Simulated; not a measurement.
A nudged elastic band was laid between two geometries of CH$_{3}$F$_{2}$Si (7 atoms, charge -1, multiplicity 1).

Computed with RKS PBE-D4/STO-3G.

```
movable images  : 7
climbing image  : yes
spring          : 5.0 eV/Å²
optimiser       : quadratic models (default)
start path      : through a guess of the saddle point
force threshold : 0.05 eV/Å
iteration limit : 60
end points      : relaxed
```

Initial state:

```xyz
7
Properties=species:S:1:pos:R:3
F 1.369 -1.341 1.164
C 0.420 -1.309 0.071
F -0.679 -2.025 0.684
Si -0.200 0.717 -0.169
H -1.113 0.633 -1.326
H -0.764 1.998 0.414
H 0.966 1.327 -0.838
```

Final state:

```xyz
7
Properties=species:S:1:pos:R:3
F 0.900 -2.052 -0.078
C -0.243 -1.298 0.391
F 0.021 -1.318 1.814
Si 0.013 0.714 -0.271
H -0.327 0.619 -1.704
H -1.219 1.364 0.215
H 0.855 1.971 -0.367
```

(1) What changes between the two ends?

(2) What energy profile does the band end with?

(3) What is the geometry of the highest image?

(4) What are the harmonic wavenumbers there?

Results:

(1) No bond is made or broken. The dihedral F3–C2–Si4–H5 goes from -76 to -178°. The two ends are copies of one structure, up to a mirror image or an exchange of like atoms.

(2) It converged. The highest image is number 4 of 0 to 8, 0.094 eV above the ends, which have the same energy within 2 meV. A vibrational analysis at the climbing image gives one clearly imaginary mode, 146i cm⁻¹: a first-order saddle point. Limits of this set-up: minimal basis, an anion without diffuse functions, the dipole of an ion depends on the origin.

```csv
image,path coordinate (Å),energy (eV),dihedral F3–C2–Si4–H5 (°)
0,0.00,0.000,-76
1,0.39,0.015,-93
2,0.78,0.049,-110
3,1.17,0.081,-123
4,1.56,0.094,-133
5,1.92,0.083,-143
6,2.29,0.050,-152
7,2.66,0.014,-163
8,3.02,0.000,-178
```

(3) 
```xyz
7
Properties=species:S:1:pos:R:3:forces:R:3
F 1.441 -1.632 0.479 -0.02 0.02 -0.01
C 0.040 -1.511 0.120 0.03 -0.03 0.01
F -0.550 -1.677 1.434 -0.01 0.02 -0.01
Si -0.158 0.708 -0.275 0.03 -0.03 0.02
H -0.691 0.808 -1.650 0.00 0.00 0.00
H -1.090 1.690 0.353 -0.02 0.01 0.01
H 1.009 1.615 -0.461 0.00 0.00 -0.01
```

(4) 146i, 103, 220, 301, 333, 527, 610, 1025, 1093, 1166, 1191, 1224, 2329, 2388, 2461 cm⁻¹.

Run time: 33 s on 1 thread of Intel(R) Xeon(R) 6975P-C (Granite Rapids), with other jobs on the host, peak memory 0.1 GiB.
